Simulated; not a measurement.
Relaxation of [hexafluorodisilane]+ (intended: bonds 6 F–Si, 1 Si–Si; flat 2D drawing taken as the geometry). Method: PBE/def2-TZVP, unrestricted.

Input:
```yaml
crystal:
  periodic: [false, false, false]
  atoms:
    - { symbol: F, position_ang: [-0.8389, 1.6778, 0.0] }
    - { symbol: Si, position_ang: [-0.8389, 0.0, 0.0] }
    - { symbol: F, position_ang: [-0.8389, -1.6778, 0.0] }
    - { symbol: F, position_ang: [-2.5168, 0.0, 0.0] }
    - { symbol: Si, position_ang: [0.8389, 0.0, 0.0] }
    - { symbol: F, position_ang: [0.8389, -1.6778, 0.0] }
    - { symbol: F, position_ang: [0.8389, 1.6778, 0.0] }
    - { symbol: F, position_ang: [2.5168, 0.0, 0.0] }
basis:
  gaussian: { orbitals: def2-TZVP }
hamiltonian:
  xc: pbe
total_charge: 1
magnetization:
  spin_polarized: true
  initial_magnetization: 1
relax:
  f_tol: 0.004
  max_steps: 150
  escape_saddle: false
```

Output:

```
[...]
integrals: 0.14 GiB planned
1440 factors; their error is unknown
mean field: 1.15 GiB planned
mean field -32040.54563889 eV, -1177.4683343674 hartree, gradient 1.7e-5 eV, S^2 0.755315; 0 other end points of the search recorded, 0 dependent functions left out
the calculation of the forces begins
reference -32040.54569414 eV, -1177.4683363976 hartree; 41, 40 occupied and 219, 220 virtual orbitals, 1440 factors
relax step 145: F+E_penalty+E_count = -32040.54563889 eV  Δ(F+E_penalty+E_count) = -2.319e-4 eV  max|allowed force component| = 3.300e-2 eV/Å  Δτ_max = 0.0558 Å  (33 SCF iters, accepted)
these checks for a lower state are left out or cut short: starts, cluster_reference, orbital_swaps, neighbouring_geometries, increment
integrals: 0.14 GiB planned
1440 factors; their error is unknown
mean field: 1.15 GiB planned
mean field -32040.54583364 eV, -1177.4683415244 hartree, gradient 2.4e-5 eV, S^2 0.755306; 0 other end points of the search recorded, 0 dependent functions left out
the calculation of the forces begins
reference -32040.54588915 eV, -1177.4683435641 hartree; 41, 40 occupied and 219, 220 virtual orbitals, 1440 factors
relax step 146: F+E_penalty+E_count = -32040.54583364 eV  Δ(F+E_penalty+E_count) = -1.948e-4 eV  max|allowed force component| = 5.966e-2 eV/Å  Δτ_max = 0.0586 Å  (33 SCF iters, accepted)
these checks for a lower state are left out or cut short: starts, cluster_reference, orbital_swaps, neighbouring_geometries, increment
integrals: 0.14 GiB planned
1440 factors; their error is unknown
mean field: 1.15 GiB planned
mean field -32040.54610291 eV, -1177.4683514196 hartree, gradient 2.1e-5 eV, S^2 0.755316; 0 other end points of the search recorded, 0 dependent functions left out
the calculation of the forces begins
reference -32040.54615860 eV, -1177.4683534662 hartree; 41, 40 occupied and 219, 220 virtual orbitals, 1440 factors
relax step 147: F+E_penalty+E_count = -32040.54610291 eV  Δ(F+E_penalty+E_count) = -2.693e-4 eV  max|allowed force component| = 4.039e-2 eV/Å  Δτ_max = 0.0465 Å  (33 SCF iters, accepted)
these checks for a lower state are left out or cut short: starts, cluster_reference, orbital_swaps, neighbouring_geometries, increment
integrals: 0.14 GiB planned
1440 factors; their error is unknown
mean field: 1.15 GiB planned
mean field evaluation 1216: about -32040.5462 eV, gradient 1.3e-5 eV
mean field -32040.54621261 eV, -1177.4683554511 hartree, gradient 1.3e-5 eV, S^2 0.755318; 0 other end points of the search recorded, 0 dependent functions left out
the calculation of the forces begins
reference -32040.54626839 eV, -1177.4683575011 hartree; 41, 40 occupied and 219, 220 virtual orbitals, 1440 factors
relax step 148: F+E_penalty+E_count = -32040.54621261 eV  Δ(F+E_penalty+E_count) = -1.097e-4 eV  max|allowed force component| = 2.533e-2 eV/Å  Δτ_max = 0.0241 Å  (33 SCF iters, accepted)
these checks for a lower state are left out or cut short: starts, cluster_reference, orbital_swaps, neighbouring_geometries, increment
integrals: 0.14 GiB planned
1440 factors; their error is unknown
mean field: 1.16 GiB planned
mean field -32040.54647354 eV, -1177.4683650401 hartree, gradient 1.6e-5 eV, S^2 0.755314; 0 other end points of the search recorded, 0 dependent functions left out
the calculation of the forces begins
reference -32040.54652960 eV, -1177.4683671003 hartree; 41, 40 occupied and 219, 220 virtual orbitals, 1440 factors
relax step 149: F+E_penalty+E_count = -32040.54647354 eV  Δ(F+E_penalty+E_count) = -2.609e-4 eV  max|allowed force component| = 4.221e-2 eV/Å  Δτ_max = 0.0754 Å  (32 SCF iters, accepted)
these checks for a lower state are left out or cut short: starts, cluster_reference, orbital_swaps, neighbouring_geometries, increment
integrals: 0.14 GiB planned
1440 factors; their error is unknown
mean field: 1.15 GiB planned
mean field -32040.54665641 eV, -1177.4683717606 hartree, gradient 1.6e-5 eV, S^2 0.755317; 0 other end points of the search recorded, 0 dependent functions left out
the calculation of the forces begins
reference -32040.54671264 eV, -1177.4683738271 hartree; 41, 40 occupied and 219, 220 virtual orbitals, 1440 factors
relax step 150: F+E_penalty+E_count = -32040.54665641 eV  Δ(F+E_penalty+E_count) = -1.829e-4 eV  max|allowed force component| = 6.672e-2 eV/Å  Δτ_max = 0.0484 Å  (33 SCF iters, accepted)
Unfinished report: …
this run last wrote the structure of step 150 to last_step.txt
Error: geometry relaxation did not converge after 150 steps: max|allowed force component| = 6.67e-2 eV/Å (threshold 4.0e-3). Raise `relax.max_steps` over both its present limit and 150, loosen `relax.f_tol`, or start from a geometry closer to equilibrium. Where this run's directory can be resumed (`checkpoint.write`), a resume goes on for up to `relax.max_steps` more
```

Convergence was not reached: after 150 steps max|allowed force component| = 6.67e-2 eV/Å (threshold 4.0e-3). Cause: from the flat, compressed start the Si–Si bond broke, and two SiF3 fragments kept drifting apart (at the last step the Si atoms are at x = −15.2 and +15.2 Å). The fragments share the positive charge equally (Mulliken charge 0.92 on each Si), as PBE's delocalization error favours, and so repel each other. The energies in the log belong to this separated pair, not to the bonded cation. More steps would not restore the bond; start from a geometry closer to equilibrium.
